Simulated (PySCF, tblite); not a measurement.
Propyl lactate, C6H12O3.
Numbering: `[CH3:1][CH2:2][CH2:3][O:4][C:5](=[O:6])[C@H:7]([CH3:8])[OH:9]` (hydrogens: H10, H11, H12 on C1; H13, H14 on C2; H15, H16 on C3; H17 on C7; H18, H19, H20 on C8; H21 on O9)

Cartesian coordinates in Å at the GFN2-xTB level; atoms count from 1:
```xyz
21
C6H12O3 angstrom
C     -3.4982    0.0950   -0.4197
C     -2.0958    0.5711   -0.0652
C     -1.0387   -0.2969   -0.7420
O      0.2826    0.2016   -0.5086
C      0.8568   -0.1122    0.6433
O      0.3653   -0.7929    1.5095
C      2.2708    0.4444    0.7585
C      3.1924   -0.3906   -0.1440
O      2.6766    0.4089    2.0982
H     -3.6639    0.1582   -1.4929
H     -3.6406   -0.9376   -0.1099
H     -4.2419    0.7097    0.0802
H     -1.9589    1.6064   -0.3844
H     -1.9487    0.5248    1.0152
H     -1.1033   -1.3257   -0.3731
H     -1.1585   -0.2824   -1.8272
H      2.2818    1.4893    0.4291
H      2.8828   -0.2970   -1.1807
H      3.1560   -1.4370    0.1522
H      4.2126   -0.0336   -0.0351
H      2.1617   -0.2865    2.5373
```

Jobs on this species (21 atoms, 72 electrons) with PySCF (density fitting) and tblite. Hardware of each: one thread, Arm Neoverse V1 (aarch64), on a shared host. Other jobs ran on the host; a repeat could differ by tens of per cent or more.

```
level and settings                                                                        work  basis functions  SCF cycles  wall time
          GFN2-xTB                                                           L-BFGS relaxation                –           –          –
     PBE0/pcSseg-1  shieldings, charges and field gradients, density and orbital grids written              213           ?          ?
          GFN2-xTB                                               Hessian by finite differences                –           –          –
```

Task: Fill in the missing figures.

Result: 
- PBE0/pcSseg-1; shieldings, charges and field gradients, density and orbital grids written: 48 s, 14 SCF cycles
